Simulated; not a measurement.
Reactions of CH6Cl2OSi2, SMILES `CO[Si]([SiH3])(Cl)Cl`.

Calculated with an electronic-structure code (gas phase, PBE0-D4/def2-TZVP geometries, no zero-point term in ΔE). CCSD(T)/CBS is the MP2 limit (def2-TZVPP, def2-QZVPP) plus CCSD(T) − MP2 in def2-TZVPP, frozen cores. This one scheme is used for every species. Functionals use def2-TZVPP. def2 core potentials past Kr. For Ga, Mg, Sn outer-core shells are correlated without core-valence functions, which leaves a few kJ/mol of doubt a bond. Scalar relativity is left out up to krypton. Each species was taken in one conformer, which may not be the lowest.

```tsv
reaction	CCSD(T)/CBS(def2) (eV)
`CO[Si]([SiH3])(Cl)Cl` + `C[NH][SnH2][F]` → `F[Si]([SiH3])(Cl)Cl` + `C[NH][SnH2][O]C`	0.18
`CO[Si]([SiH3])(Cl)Cl` + `C[O][Mg][OH]` → `C[O][Mg][O][SiH3]` + `CO[SiH](Cl)Cl`	?
`CO[Si]([SiH3])(Cl)Cl` + `[SiH3]/C=C(\[SiH3])Cl` → `CO[Si](Cl)(Cl)Cl` + `[SiH3]C=C([SiH3])[SiH3]`	-1.45
`CO[Si]([SiH3])(Cl)Cl` + H–F → `CF` + `O[Si]([SiH3])(Cl)Cl`	0.07
`CO[Si]([SiH3])(Cl)Cl` + `[OH][Al]([O][SiH3])[O][SiH3]` → `[SiH3][O][Al]([O][SiH3])[O][SiH3]` + `CO[SiH](Cl)Cl`	-1.12
`CO[Si]([SiH3])(Cl)Cl` + `[CH3][AlH][SH]` → `[CH3][AlH][S]C` + `O[Si]([SiH3])(Cl)Cl`	-0.29
`CO[Si]([SiH3])(Cl)Cl` + `C[N](C)[Ga]([Cl])[Cl]` → `[SiH3][Ga]([Cl])[Cl]` + `CO[Si](Cl)(Cl)N(C)C`	-0.54
`CO[Si]([SiH3])(Cl)Cl` + `N[Si](N)(O)O` → `CO[Si](O)([SiH3])Cl` + `N[Si](N)(O)Cl`	?
`CO[Si]([SiH3])(Cl)Cl` + `[NH2][SnH2][Cl]` → `CO[Si](N)([SiH3])Cl` + `[Cl][SnH2][Cl]`	-0.45
`CO[Si]([SiH3])(Cl)Cl` + `C[Si@H](N)[Si@@H](N)F` → `C[Si]([SiH3])(Cl)Cl` + `CO[Si@@H](N)[Si@H](N)F`	?
```

(1) Fill in the missing values. (Estimate.)

Largest T1 diagnostic: 0.013, for `C[NH][SnH2][F]`.

Answers

(1) The calculation gave: `CO[Si]([SiH3])(Cl)Cl` + `C[O][Mg][OH]` → `C[O][Mg][O][SiH3]` + `CO[SiH](Cl)Cl`: -1.30 eV; `CO[Si]([SiH3])(Cl)Cl` + `N[Si](N)(O)O` → `CO[Si](O)([SiH3])Cl` + `N[Si](N)(O)Cl`: -0.02 eV; `CO[Si]([SiH3])(Cl)Cl` + `C[Si@H](N)[Si@@H](N)F` → `C[Si]([SiH3])(Cl)Cl` + `CO[Si@@H](N)[Si@H](N)F`: -0.04 eV.

Wall times of runs on species here (2 to 17 atoms): PBE0-D4/def2-TZVPP single point (29 runs), 0.15 to 19 s each on 2 to 8 threads, plus one NVIDIA H100 GPU for 8 of the runs; PBE0-D4/def2-TZVP vibrational analysis (20 runs), 1.2 s to 4.1 min each on 2 to 8 threads, plus one NVIDIA H100 GPU for 3 of the runs. They ran on various AMD EPYC, Arm Neoverse and Intel Xeon processors (where recorded). Some hosts and some GPUs were shared, so the times are rough. The program was a development build.
